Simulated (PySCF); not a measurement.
PySCF input file for Ga(F)2(OH)(SH2) (F2GaH3OS), SMILES S.[F][Ga]([F])[OH] (of its parts, which are bonded in the computed structure), neutral, multiplicity 1, PBE-D3(BJ)/def2-SVP. Geometry: PBE-D3(BJ)/def2-SVP. The structure was generated by enumeration; whether it is a known compound was not checked. One conformer was computed; it need not be the lowest.

```python
import numpy as np
from pyscf import gto, scf, dft, df
from pyscf.hessian import thermo

mol = gto.M(
    atom='''
    Ga    0.43136981    0.19052442   -0.21343148
    F     1.04156394    1.54963295    0.74309619
    F     1.13764862   -1.40897742    0.12785224
    O    -0.21934565    0.44541910   -1.87625005
    H    -0.18000011    1.39086044   -2.11231507
    S    -1.73612676   -0.59441730    0.95131741
    H    -2.22928464   -0.84247167   -0.29733494
    H    -1.04329876   -1.77322188    0.97641157
    ''',
    basis='def2-SVP',
    charge=0,
    spin=0,
    max_memory=1600,
    verbose=3,
)
mf = dft.RKS(mol, xc='pbe').density_fit(auxbasis='def2-universal-jkfit')
mf.disp = 'd3bj'
mf.grids.level = 3
mf.conv_tol = 1e-11
mf.max_cycle = 100
mf.kernel()

# [left out here: the lines that compute and print the analytic Hessian (its translational invariance restored by hand, since the grid's response is missing), thermochemistry and intensities]
```

It prints:

```
converged SCF energy = -2598.56680412375

WARN: DFTD3 does not support analytical Hessian, using finite difference


WARN: Mole.unit (angstrom) is changed to Bohr

Mode                                 0                   1                   2
Irrep
Freq [cm^-1]                       51.5538             96.9578            145.1305
Reduced mass [au]                   3.9399              8.9820              2.0116
Force const [Dyne/A]                0.0062              0.0497              0.0250
Char temp [K]                      74.1744            139.5007            208.8105
Normal mode                   x     y     z       x     y     z       x     y     z
       0  Ga                 0.01 -0.01  0.03   -0.01  0.03  0.01   -0.01 -0.00 -0.02
       1   F                 0.05  0.03 -0.04    0.12  0.01 -0.06    0.05 -0.07  0.04
       2   F                 0.06  0.01 -0.01   -0.10 -0.00  0.07    0.07  0.04  0.04
       3   O                -0.13 -0.03  0.08    0.00  0.01  0.00   -0.08  0.01  0.01
       4   H                -0.04 -0.06  0.00    0.07 -0.00 -0.04    0.02 -0.00 -0.03
       5   S                -0.03  0.00 -0.06    0.00 -0.08 -0.02   -0.02  0.03 -0.04
       6   H                 0.02  0.30 -0.14    0.07 -0.13 -0.04    0.16 -0.46 -0.01
       7   H                -0.20 -0.10 -0.22    0.20  0.03 -0.04    0.11  0.11  0.46
Mode                                 3                   4                   5
Irrep
Freq [cm^-1]                      158.4780            179.6492            189.7312
Reduced mass [au]                   6.1549              4.6410              2.9733
Force const [Dyne/A]                0.0911              0.0883              0.0631
Char temp [K]                     228.0145            258.4752            272.9810
Normal mode                   x     y     z       x     y     z       x     y     z
       0  Ga                 0.00 -0.04 -0.01   -0.04 -0.01  0.01   -0.01  0.01 -0.04
       1   F                -0.02  0.03 -0.09   -0.03 -0.02  0.01    0.05 -0.08  0.04
       2   F                 0.04 -0.01  0.06   -0.01 -0.00  0.05    0.06  0.07  0.08
       3   O                 0.01  0.16  0.02   -0.03  0.02  0.00    0.01 -0.00 -0.05
       4   H                 0.16  0.19  0.14    0.36 -0.03 -0.14    0.06 -0.01 -0.07
       5   S                -0.02 -0.01  0.01    0.12  0.03 -0.04   -0.03 -0.02  0.04
       6   H                -0.08 -0.05  0.05   -0.01  0.13 -0.01   -0.28  0.29  0.07
       7   H                -0.13 -0.07  0.08    0.06 -0.01 -0.15   -0.14 -0.10 -0.32
Mode                                 6                   7                   8
Irrep
Freq [cm^-1]                      206.0789            239.2046            413.1588
Reduced mass [au]                   8.2446              1.3307              1.1615
Force const [Dyne/A]                0.2063              0.0449              0.1168
Char temp [K]                     296.5017            344.1622            594.4435
Normal mode                   x     y     z       x     y     z       x     y     z
       0  Ga                 0.06  0.01 -0.04    0.03  0.01 -0.01   -0.00 -0.01 -0.00
       1   F                -0.07 -0.00  0.05   -0.02  0.02  0.02   -0.02 -0.01 -0.01
       2   F                -0.08 -0.03  0.09   -0.02 -0.01 -0.03    0.04 -0.02 -0.00
       3   O                -0.10  0.02  0.02   -0.04 -0.01  0.02   -0.01  0.02  0.01
       4   H                -0.25  0.04  0.08    0.74 -0.14 -0.37    0.14  0.01 -0.02
       5   S                 0.02 -0.00 -0.01   -0.03 -0.02  0.03   -0.04  0.01  0.02
       6   H                 0.01  0.05 -0.01   -0.08 -0.08  0.06    0.31  0.16 -0.15
       7   H                 0.06  0.02 -0.08   -0.09 -0.05  0.10    0.66  0.39 -0.32
Mode                                 9                  10                  11
Irrep
Freq [cm^-1]                      452.5781            613.3176            687.6746
Reduced mass [au]                   1.0904             15.3305             15.6957
Force const [Dyne/A]                0.1316              3.3976              4.3732
Char temp [K]                     651.1592            882.4275            989.4107
Normal mode                   x     y     z       x     y     z       x     y     z
       0  Ga                -0.00  0.00 -0.01    0.01 -0.01 -0.00   -0.01  0.06 -0.01
       1   F                -0.00 -0.02  0.00   -0.04 -0.09 -0.07   -0.03 -0.07 -0.05
       2   F                -0.02  0.02  0.01   -0.06  0.13 -0.03    0.06 -0.13  0.03
       3   O                 0.01  0.01 -0.03    0.05 -0.02  0.13    0.04 -0.01  0.09
       4   H                 0.05  0.01 -0.04    0.04 -0.04  0.06   -0.05 -0.04 -0.04
       5   S                 0.00 -0.01  0.03    0.00  0.00 -0.00    0.00 -0.00  0.00
       6   H                 0.72  0.33 -0.33   -0.01 -0.01  0.00    0.01  0.02 -0.01
       7   H                -0.29 -0.17  0.23    0.05  0.03 -0.03   -0.10 -0.06  0.05
Mode                                12                  13                  14
Irrep
Freq [cm^-1]                      701.2873            835.5485           1144.4956
Reduced mass [au]                  18.4623              1.1036              1.0374
Force const [Dyne/A]                5.3497              0.4539              0.8006
Char temp [K]                    1008.9962           1202.1682           1646.6743
Normal mode                   x     y     z       x     y     z       x     y     z
       0  Ga                -0.03 -0.02 -0.05    0.00 -0.02  0.01    0.00 -0.00 -0.00
       1   F                 0.05  0.10  0.07    0.00  0.01 -0.00   -0.00  0.00  0.00
       2   F                 0.00 -0.00  0.00   -0.00  0.01  0.00   -0.00  0.00 -0.00
       3   O                 0.05 -0.02  0.14    0.02  0.06  0.02    0.00 -0.00  0.00
       4   H                 0.02 -0.04  0.06   -0.40 -0.16 -0.84   -0.01 -0.00 -0.00
       5   S                -0.00 -0.00  0.00   -0.00  0.00  0.00    0.00 -0.02 -0.02
       6   H                 0.04  0.03 -0.02   -0.01 -0.00  0.00   -0.32  0.60 -0.00
       7   H                -0.01 -0.00 -0.00    0.02  0.01 -0.01    0.26  0.15  0.64
Mode                                15                  16                  17
Irrep
Freq [cm^-1]                     2583.0921           2614.2927           3732.4022
Reduced mass [au]                   1.0365              1.0391              1.0667
Force const [Dyne/A]                4.0746              4.1843              8.7553
Char temp [K]                    3716.4944           3761.3851           5370.0957
Normal mode                   x     y     z       x     y     z       x     y     z
       0  Ga                -0.00 -0.00  0.00   -0.00 -0.00  0.00   -0.00 -0.00 -0.00
       1   F                 0.00  0.00 -0.00    0.00  0.00  0.00   -0.00 -0.00 -0.00
       2   F                 0.00 -0.00  0.00   -0.00  0.00 -0.00   -0.00  0.00 -0.00
       3   O                 0.00  0.00 -0.00   -0.00  0.00 -0.00   -0.00 -0.06  0.02
       4   H                 0.00  0.00 -0.00    0.00  0.00 -0.00    0.03  0.93 -0.25
       5   S                 0.01 -0.03 -0.01   -0.02  0.01 -0.03    0.00  0.00 -0.00
       6   H                 0.15  0.06  0.35    0.34  0.16  0.82   -0.00 -0.00 -0.00
       7   H                -0.45  0.79 -0.03    0.18 -0.33  0.01    0.00 -0.00  0.00
temperature 298.1500 [K]
pressure 101325.00 [Pa]
Rotational constants [GHz] 2.93964 1.77755 1.75328
Symmetry number 1
Zero-point energy (ZPE) 0.03427 [Eh]   89986.879 [J/mol]
                           tot       elec      trans        rot        vib
Entropy [J/mol/K]       393.555      0.000    171.948    116.954    104.653
Cv [J/mol/K]            114.409      0.000     12.472     12.472     89.466
Cp [J/mol/K]            122.724      0.000     20.786     12.472     89.466
Internal energy [J/mol]                      3718.434   3718.434 106020.248
Internal energy [Eh]   -2598.52359  -2598.56680
Enthalpy [J/mol]                             6197.391   3718.434 106020.248
Enthalpy [Eh]          -2598.52265
Gibbs free energy [J/mol]                  -45068.949 -31151.362  74817.926
Gibbs free energy [Eh] -2598.56734
mode   freq/cm-1   IR/(km/mol)
   1       51.55         2.262
   2       96.96         4.775
   3      145.13         3.726
   4      158.48        22.731
   5      179.65         3.965
   6      189.73        34.732
   7      206.08        61.567
   8      239.20        96.808
   9      413.16        79.195
  10      452.58         6.077
  11      613.32        17.881
  12      687.67        70.628
  13      701.29        77.845
  14      835.55        74.438
  15     1144.50         0.056
  16     2583.09        19.560
  17     2614.29        13.831
  18     3732.40        54.215
max |gradient| / (hartree/bohr): 0.00036744905400352935
APT charges: [ 1.6079 -0.6028 -0.6116 -0.7181  0.2367 -0.1813  0.1175  0.1516]
```

The run converged.

Cost: about 80 core-seconds (a rough figure).
